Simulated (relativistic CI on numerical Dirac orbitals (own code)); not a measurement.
# Sensitivity of the levels of Pa44+ to α and to the nuclear radius

Calculated at this level of theory: Dirac-Coulomb-Breit CI, orbitals from a KLI potential per configuration, derivatives by finite differences, unscaled Slater integrals, QED left out (own radial code, finite nucleus).

Configuration list (outside the closed core [Ar] 3d10): 4s²4p⁶4d¹⁰4f, 4s²4p⁶4d⁹4f², 4s²4p⁵4d¹⁰4f², 4s²4p⁶4d¹⁰5s, 4s²4p⁶4d¹⁰5p, 4s4p⁶4d¹⁰4f², 4s²4p⁶4d¹⁰5d, 4s²4p⁶4d⁹4f5s. Levels of other configurations are missing.

With x = (α/α₀)² − 1 an excitation energy changes as ω = ω₀ + qx; K = 2q/ω₀ is the relative enhancement. Terms are leading LS components, so labels can repeat. The field-shift factor is F = δν/δ⟨r²⟩ for the transition from the lowest level.

Lowest level 4s²4p⁶4d¹⁰4f ²F°5/2.

```csv
Level,ω₀ (cm⁻¹),q (cm⁻¹),F (GHz/fm²)
4s²4p⁶4d¹⁰4f ²F°7/2,114837,108000,10.4
4s²4p⁶4d⁹4f² ⁴F3/2,2241169,25710,81.2
4s²4p⁶4d⁹4f² ⁴F5/2,2243863,18250,81.2
4s²4p⁶4d⁹4f² ⁴G7/2,2270215,20160,81.9
4s²4p⁶4d⁹4f² ²K13/2,2290123,10200,81.8
4s²4p⁶4d⁹4f² ⁴H9/2,2303511,15600,81.8
4s²4p⁶4d⁹4f² ⁴F5/2,2309665,22300,82.9
4s²4p⁶4d⁹4f² ⁴I11/2,2319071,12810,82.2
4s²4p⁶4d⁹4f² ⁴D3/2,2335612,30520,83.6
4s²4p⁶4d⁹4f² ⁴G7/2,2342323,22400,83.5
4s²4p⁶4d⁹4f² ⁴F7/2,2350528,119800,91
4s²4p⁶4d⁹4f² ⁴P1/2,2355343,30890,82.5
4s²4p⁶4d⁹4f² ²H9/2,2367580,48150,86.1
4s²4p⁶4d⁹4f² ⁴F9/2,2374564,98690,89.7
4s²4p⁶4d⁹4f² ⁴F5/2,2379855,125000,91.6
4s²4p⁶4d⁹4f² ⁴K15/2,2379879,115900,91.7
4s²4p⁶4d⁹4f² ⁴H11/2,2395778,120000,91.4
4s²4p⁶4d⁹4f² ²G7/2,2396704,124300,92.3
4s²4p⁶4d⁹4f² ⁴H13/2,2406955,118300,91.7
4s²4p⁶4d⁹4f² ²F5/2,2417434,120100,92.3
4s²4p⁶4d⁹4f² ²L17/2,2419879,127600,93.5
4s²4p⁶4d⁹4f² ²H9/2,2420487,120000,92.4
4s²4p⁶4d⁹4f² ⁴I13/2,2430280,116800,92.4
```

At this charge energies of transitions that change n are usually good to better than 1 %, and those within a shell (Δn = 0) to a few per cent.

Problem. Which transition from the lowest level has the largest |K|?

Solution. 4s²4p⁶4d¹⁰4f ²F°7/2 at 114837 cm⁻¹, K = 1.88.
